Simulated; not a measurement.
Results of a calculation; reference values are marked as such.
All-electron atom: Eu in [Xe] 4f7 6s2. Level of theory: scalar-relativistic Kohn-Sham, PBEsol, spin-unpolarised, spherical densities, finite nucleus; Fermi nuclear charge, rms radius 5.1115 fm (a radial shooting solver on a logarithmic mesh with Libxc functionals).

Normalised radial functions P(r) = r R(r), r in bohr:

```
   r/bohr * 4s (the largest magnitude, 1.58, reaches the edge; | marks zero)
  0.00275                             |   *
 0.003757                             |    *
 0.005132                             |    *
 0.006956                             |     *
 0.009502                             |      *
  0.01298                             |     *
  0.01774                             |    *
  0.02404                             | *
  0.03284                          *  |
  0.04486                     *       |
  0.06129                  *          |
  0.08306                     *       |
   0.1135                             | *
    0.155                             |            *
   0.2118                             |              *
    0.287                             | *
   0.3921          *                  |
   0.5357  *                          |
   0.7318          *                  |
   0.9998                      *      |
    1.355                           * |
    1.851                             *
    2.529                             *
    3.455                             *
    4.682                             *
    6.397                             *
    8.739                             *
    11.94                             *
```

4s: eigenvalue -346.52 eV, 3 radial nodes at r = 0.0273, 0.109, 0.294 bohr, <r> = 0.566 bohr, 90 % of the charge inside 0.813 bohr.

The run behind this took 0.13 s of wall time on one thread (processor not recorded).
